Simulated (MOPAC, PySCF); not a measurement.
Constitutional and geometric isomers with formula C2H4BN. Isolated molecules, 0 K electronic values unless said otherwise. One relaxed conformer stands for each flexible species; it need not be the lowest. Strings in code marks are SMILES.

Quantity: electronic energy of isomers of C2H4BN relative to `C=CB=N`, in kJ/mol. Semi-empirical values (MOPAC) are differences of heats of formation.

Level 1: CAM-B3LYP-D3(BJ)/def2-TZVP (PySCF)
Level 2: PBE-D3(BJ)/def2-TZVP // CAM-B3LYP-D3(BJ)/def2-TZVP (PySCF)
Level 3: TPSSh-D3(BJ)/def2-TZVP // CAM-B3LYP-D3(BJ)/def2-TZVP (PySCF)
Level 4: PM3 // CAM-B3LYP-D3(BJ)/def2-TZVP (MOPAC)

```tsv
species	level 1	level 2	level 3	level 4
`[H]/N=C\B=C`	217.0	196.6	201.8	228.4
`B=NC=C`	34.78	31.16	25.81	50.4
`BC#CN`	167.4	157.4	153.5	241.0
`CB=C=N`	248.6	227.6	235.3	252.0
`[H]/N=C\C=B`	226.1	210.4	209.2	281.1
`BN=C=C`	62.3	47.8	38.52	140.0
`CBC#N`	22.36	28.03	12.07	81.4
`BNC#C`	119.6	125.3	113.4	144.2
`[H]/B=C/N=C`	276.5	262.5	257.4	310.2
`NC1=CB1`	111.0	97.6	97.0	174.9
```
